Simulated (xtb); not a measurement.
HAl, singlet, at the geometry of the source list (GFN-xTB shapes and energies of metal compounds can be far from the true ones).

The xtb input:
```
$ xtb mol.xyz --gfn 1 --chrg 0 --uhf 0 --json

# file mol.xyz
2

Al     0.44950000     0.13630000    -0.65720000
H     -0.44950000    -0.13630000     0.65720000
```

### Question
Give the HOMO-LUMO gap at the level GFN1-xTB run with xtb.

### Answer
6.36 eV

### Question
Predict the partial charges in atom order from GFN1-xTB.

### Answer
Al1 0.28, H2 -0.28

### Question
Give the dipole moment at the level GFN1-xTB.

### Answer
2.65 D

### Question
Give the total energy at the level GFN1-xTB.

### Answer
-1.7842 Eh
